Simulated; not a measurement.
Ionisation ladder of gold, from Au I to Au XXII. Each ion is in the ground configuration listed by NIST, and IE = E(next ion) - E(this ion). Calculated with a radial shooting solver on a logarithmic mesh with Libxc functionals: scalar-relativistic Kohn-Sham, exchange-only LDA, spin-polarised, spherical densities, point nucleus; open shells are filled with parallel spins first (spin-orbit coupling, left out, can overturn this in heavy ions).

species            configuration  E (hartree)  IE, Delta-SCF (eV)  <r> HOMO (bohr)  IE, NIST (eV)       kind  error (eV)
Au I          [Xe] 4f14 5d10 6s1  -18993.1115               8.924             2.89          9.226       exp.      -0.301
Au II             [Xe] 4f14 5d10  -18992.7836              19.866             1.59          20.20       exp.      -0.337
Au III             [Xe] 4f14 5d9  -18992.0535              32.005             1.51             30     theory      +2.005
Au IV              [Xe] 4f14 5d8  -18990.8773              45.236             1.45             45     theory      +0.236
Au V               [Xe] 4f14 5d7  -18989.2149              59.344             1.39             60     theory      -0.656
Au VI              [Xe] 4f14 5d6  -18987.0341              74.137             1.34             74     theory      +0.137
Au VII             [Xe] 4f14 5d5  -18984.3096              95.105             1.30             94     theory      +1.105
Au VIII            [Xe] 4f14 5d4  -18980.8145              111.95             1.27            112     theory        -0.1
Au IX              [Xe] 4f14 5d3  -18976.7004              129.36             1.24            130     theory        -0.7
Au X               [Xe] 4f14 5d2  -18971.9466              147.26             1.21            149     theory        -1.7
Au XI              [Xe] 4f14 5d1  -18966.5350              165.57             1.18            168  semi-emp.        -2.6
Au XII                 [Xe] 4f14  -18960.4505              251.04            0.986            248  semi-emp.        +3.0
Au XIII   [Kr] 4d10 4f14 5s2 5p5  -18951.2249              273.04            0.973            275     theory        -2.0
Au XIV    [Kr] 4d10 4f14 5s2 5p4  -18941.1906              295.10            0.961            299     theory        -3.9
Au XV     [Kr] 4d10 4f14 5s2 5p3  -18930.3458              323.22            0.950            324     theory        -0.8
Au XVI    [Kr] 4d10 4f14 5s2 5p2  -18918.4675              346.52            0.938            365     theory       -18.5
Au XVII   [Kr] 4d10 4f14 5s2 5p1  -18905.7332              369.83            0.927            392     theory       -22.2
Au XVIII      [Kr] 4d10 4f14 5s2  -18892.1422              460.10            0.475            433     theory       +27.1
Au XIX        [Kr] 4d10 4f13 5s2  -18875.2339              502.16            0.830            487     theory       +15.2
Au XX         [Kr] 4d10 4f12 5s2  -18856.7799              516.15            0.818            520     theory        -3.8
Au XXI        [Kr] 4d10 4f12 5s1  -18837.8117              546.70            0.810            550     theory        -3.3
Au XXII           [Kr] 4d10 4f12  -18817.7209              611.35            0.453            600     theory       +11.4

Reference values: NIST Atomic Spectra Database (exp. = measured, semi-emp. = semi-empirical, theory = theoretical value adopted there). Errors are taken from the NIST values before rounding. The ionisation energy per charge of the ion left behind rises most, in proportion, at Au XII ([Xe] 4f14), from 15.052 to 20.920 eV. Against the entries that are not theoretical the mean signed error is -1.3 % and the largest -3.3 %. Open shells are spherical and high-spin; term and fine-structure splittings are not resolved. Spin-orbit splitting is averaged out at the scalar-relativistic level.

Run times: 23 timed runs behind this took 0.23 to 0.33 s of wall time each (median 0.3 s), on one thread (processor not recorded).
